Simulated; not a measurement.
Reactions of `C=C=[N][AlH2]`.

Gas-phase electronic energies from the program, PBE0-D4/def2-TZVP geometries. CCSD(T)/CBS is the MP2 limit (def2-TZVPP, def2-QZVPP) plus CCSD(T) − MP2 in def2-TZVPP, frozen cores. This one scheme is used for every species. Functionals use def2-TZVPP. Each species was taken in one conformer, which may not be the lowest. Close contacts that the SMILES don't draw, and that count in the energies: Cl···Al 2.53 Å in `[AlH2][CH2]C(Cl)Cl`; H···Al 2.01 Å in `[AlH2][S][AlH][SiH3]`.

```tsv
reaction	PBE-D4 (eV)	PBE0-D4 (eV)	CCSD/CBS(def2) (eV)	HF/CBS(def2) (eV)	CCSD(T)/CBS(def2) (eV)
`C=C=[N][AlH2]` + CH₃NH₂ → `C[NH][AlH2]` + `C=C=N`	0.22	0.26	0.25	0.38	0.24
`C=C=[N][AlH2]` + `C[SiH2]BN` → `C[SiH2]B[NH][AlH2]` + `C=C=N`	0.55	0.56	0.52	0.65	0.51
`C=C=[N][AlH2]` + `CCC(Cl)Cl` → `[AlH2][CH2]C(Cl)Cl` + `C=C=NC`	1.21	1.29	1.44	1.63	1.39
`C=C=[N][AlH2]` + `C#CB(F)F` → `F[B](F)[AlH2]` + `C#CN=C=C`	2.35	2.47	2.73	2.88	2.70
`C=C=[N][AlH2]` + `[SiH3][AlH][SH]` → `[AlH2][S][AlH][SiH3]` + `C=C=N`	-0.17	-0.17	-0.04	0.31	-0.10
`C=C=[N][AlH2]` + `BN` → `B[NH][AlH2]` + `C=C=N`	0.47	0.47	0.41	0.48	0.41
`C=C=[N][AlH2]` + `CC(C)CN` → `C[CH]([AlH2])CN` + `C=C=NC`	1.69	1.75	1.83	1.95	1.81
`C=C=[N][AlH2]` + `OP[SiH3]` → `O[P]([AlH2])[SiH3]` + `C=C=N`	0.66	0.71	0.84	1.07	0.80
`C=C=[N][AlH2]` + `OC=S` → `[AlH2][O]C=S` + `C=C=N`	-0.09	-0.11	-0.19	-0.19	-0.19
```

Largest T1 diagnostic: 0.018, for `[AlH2][O]C=S`.

Wall times of runs on species here (5 to 16 atoms): PBE-D4/def2-TZVPP single point (22 runs), 0.6 to 6 s each; PBE0-D4/def2-TZVP vibrational analysis (19 runs), 9 s to 4.4 min each. They ran on 2 to 4 threads of various AMD EPYC, Arm Neoverse and Intel Xeon processors (where recorded). Some hosts were shared, so the times are rough. The program was a development build.
